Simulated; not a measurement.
All-electron atom: Rg I in [Rn] 5f14 6d10 7s1 (a chosen configuration; the ground configuration is not known). Method: Dirac Kohn-Sham, PBE, spin-unpolarised, spherical densities, finite nucleus; Fermi nuclear charge, rms radius 6.05 fm (estimated from 0.836 A^(1/3) + 0.57 fm); computed with a radial shooting solver on a logarithmic mesh with Libxc functionals.

Unscreened Slater integrals over Kohn-Sham orbitals (cm^-1). Large and small components are both included.

integral,value
"F0(6d5/2,6d5/2)",102930
"F2(6d5/2,6d5/2)",53041
"F4(6d5/2,6d5/2)",34934
"F0(6d5/2,6d3/2)",107720
"F2(6d5/2,6d3/2)",55560
"G2(6d5/2,6d3/2)",55209
"G4(6d5/2,6d3/2)",36515
"F0(6d5/2,7s1/2)",85930
"G2(6d5/2,7s1/2)",32686
"F0(6d5/2,6p3/2)",121320
"F2(6d5/2,6p3/2)",57884
"G1(6d5/2,6p3/2)",65373
"G3(6d5/2,6p3/2)",40805
"F0(6d3/2,6d3/2)",113230
"F2(6d3/2,6d3/2)",59058
"F0(6d3/2,7s1/2)",88386
"G2(6d3/2,7s1/2)",29076
"F0(6d3/2,6p3/2)",129420
"F2(6d3/2,6p3/2)",64791
"G1(6d3/2,6p3/2)",77391
"G3(6d3/2,6p3/2)",48275
"F0(7s1/2,7s1/2)",76962
"F0(7s1/2,6p3/2)",94315
"G1(7s1/2,6p3/2)",13007
"F0(6p3/2,6p3/2)",155920
"F2(6p3/2,6p3/2)",85262

The run behind this needed 0.23 s on one thread of Intel Xeon Platinum 8488C. The host was shared with other jobs.
